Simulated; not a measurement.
A set of 12 reactions (group exchange), with CCSD(T)/CBS values in kJ/mol:

```tsv
reaction	ΔE
`C=COCc1ccccc1` + `[F][GaH2]` → `C=[CH][GaH][F]` + `OCc1ccccc1`	-62.3
`[NH2][GaH][BH][SiH3]` + BH₃ → `BB[SiH3]` + `[NH2][GaH2]`	-18.0
`S[CH2][GaH2]` + `[SbH3]` → `S[CH2][SbH2]` + `[GaH3]`	34.3
`C[SiH](F)N[SiH2]F` + `C=C/C=C\F` → `C[SiH2]N[SiH2]F` + `C=CC=C(F)F`	225.3
`C[C](=O)[GeH2][F]` + `CN(C)[SiH2]O` → `O[SiH2][GeH2][F]` + `CC(=O)N(C)C`	-3.4
`N=CC(F)F` + `[CH3][GeH3]` → `[CH3][GeH2][CH](F)F` + `C=N`	23.5
`NC(S)N[SiH3]` + `C=O` → `NC(S)C=O` + `N[SiH3]`	-40.6
`COCCC#N` + `[F][SnH3]` → `[CH3][SnH2][F]` + `N#CCCO`	-84.9
`O[SiH](Cl)[SiH](Cl)Cl` + `OC1=CN1` → `O[SiH](Cl)Cl` + `O[SiH](Cl)C1=CN1`	-219.8
`CC(C)(C)O[Si]Cl` + `COC(C)(C)C` → `CC(C)(C)O[Si]OC(C)(C)C` + `CCl`	-24.0
`[SiH3][SiH]1[CH2][AlH]1` + `C=C1CC1C` → `C=C1CC1[SiH3]` + `C[SiH]1[CH2][AlH]1`	-21.9
`CB[SiH](O)I` + `C[SiH2]F` → `CB[SiH](C)F` + `O[SiH2]I`	19.4
```

Isolated molecules relaxed with PBE0-D4/def2-TZVP; ΔE leaves out vibrations. CBS: MP2 limit from def2 TZ/QZ plus the TZ coupled-cluster correction, frozen cores. This one scheme is used for every species. DFT in def2-TZVPP. B3LYP here is the variant with VWN-RPA as its local correlation; programs differ in this. def2 core potentials past Kr. For Ga, Ge, I, Sb, Sn outer-core shells are correlated without core-valence functions, which leaves a few kJ/mol of doubt a bond. Scalar relativity is left out up to krypton. One conformer a species, not always the lowest. Close contacts that the SMILES don't draw, and that count in the energies: Ga···S 2.62 Å in `S[CH2][GaH2]`.

Task: Give the mean, mean absolute and largest difference (level minus CCSD(T)/CBS, kJ/mol) for: PBE-D4, r2SCAN-D4, B3LYP-D4, ωB97X-V, B2PLYP, r2SCAN, PBE0, MP2/def2-TZVPP, SCS-MP2/def2-TZVPP, CCSD/def2-TZVPP, MP2/def2-QZVPP, SCS-MP2/def2-QZVPP, HF/CBS(def2), MP2/CBS(def2). (An estimate is asked.)

Result: The calculation gave: 
```tsv
level	mean	mean absolute	largest
PBE-D4	2.5	14.2	43.4
r2SCAN-D4	0.4	9.7	-19.9
B3LYP-D4	1.7	7.4	18.9
ωB97X-V	0.5	7.9	17.3
B2PLYP	0.1	4.1	9.3
r2SCAN	0.3	9.9	-20.8
PBE0	0.9	11.5	29.2
MP2/def2-TZVPP	-0.9	2.4	-10.6
SCS-MP2/def2-TZVPP	-0.2	4.0	-9.9
CCSD/def2-TZVPP	0.6	2.4	7.7
MP2/def2-QZVPP	-1.5	3.6	-11.8
SCS-MP2/def2-QZVPP	-0.8	3.9	-11.5
HF/CBS(def2)	-0.1	8.7	-17.8
MP2/CBS(def2)	-1.9	4.1	-11.7
```

The largest T1 diagnostic in the set is 0.015, for `C=O` (customary mark 0.02).

CCSD(T)/CBS is a level of theory with its own doubt, and the functionals carry their triple-zeta basis error, so these figures describe this set and don't rank the functionals.

Wall-clock times of runs on species here (4 to 29 atoms): PBE-D4/def2-TZVPP single point (48 runs), 0.4 to 13 s each on 2 to 6 threads, plus one NVIDIA H100 GPU for 8 of the runs; r2SCAN-D4/def2-TZVPP single point (48 runs), 0.7 to 20 s each on 2 to 6 threads, plus one NVIDIA H100 GPU for 8 of the runs; PBE0-D4/def2-TZVP relaxation (48 runs), 1.9 s to 1.9 min each on 2 to 6 threads, plus one NVIDIA H100 GPU for 8 of the runs; PBE0-D4/def2-TZVP vibrational analysis (33 runs), 3.5 s to 9 min each on 2 to 4 threads, plus one NVIDIA H100 GPU for 4 of the runs. They ran on various AMD EPYC, Arm Neoverse and Intel Xeon processors (where recorded). Some hosts and some GPUs were shared, and the program was a development build.
